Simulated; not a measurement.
The numbers below are computed, except where a source is named.
Po, configuration [Hg] 6p4. Level of theory: scalar-relativistic Kohn-Sham, PBE, spin-polarised, spherical densities, point nucleus; open shells are filled with parallel spins first (spin-orbit coupling, left out, can overturn this in heavy ions) (a radial shooting solver on a logarithmic mesh with Libxc functionals).

Radial electron density D(r) = 4 pi r^2 rho(r):

| r (bohr) | D(r) (e/bohr) | spin D(r) |
|---|---|---|
| 0.0006946 | 8.309 | -0.0000287 |
| 0.0009489 | 13.02 | -0.0000439 |
| 0.001286 | 19.86 | -0.0000643 |
| 0.001757 | 29.99 | -0.0000898 |
| 0.002381 | 43.55 | -0.000112 |
| 0.003227 | 60.90 | -0.000108 |
| 0.004409 | 81.50 | -0.0000123 |
| 0.005975 | 101.1 | 0.000317 |
| 0.008162 | 115.1 | 0.00122 |
| 0.01106 | 117.8 | 0.00320 |
| 0.01511 | 110.0 | 0.00709 |
| 0.02048 | 104.6 | 0.0128 |
| 0.02798 | 118.9 | 0.0184 |
| 0.03792 | 148.8 | 0.0174 |
| 0.05139 | 159.5 | 0.00547 |
| 0.07021 | 135.3 | -0.00400 |
| 0.09516 | 129.0 | 0.0146 |
| 0.13 | 151.1 | 0.0327 |
| 0.1762 | 122.5 | 0.00312 |
| 0.2407 | 86.69 | 0.0242 |
| 0.3262 | 102.6 | 0.0600 |
| 0.4457 | 77.31 | -0.00364 |
| 0.604 | 37.58 | 0.111 |
| 0.8186 | 27.69 | 0.128 |
| 1.118 | 17.92 | -0.0409 |
| 1.516 | 8.305 | 0.345 |
| 2.07 | 4.182 | 0.903 |
| 2.806 | 2.173 | 0.809 |
| 3.834 | 0.7634 | 0.334 |
| 5.195 | 0.1613 | 0.0680 |
| 7.098 | 0.01625 | 0.00559 |
| 9.619 | 0.0006689 | 0.000132 |

D(r) has 4 maxima, at r = 0.0101, 0.0478, 0.133, 0.340 bohr, and minima at 0.0198, 0.0851, 0.241 bohr, inside which lie 1.86, 10.92, 30.03 electrons.

Run time: the run behind this needed 0.36 s of wall time on one thread (processor not recorded).
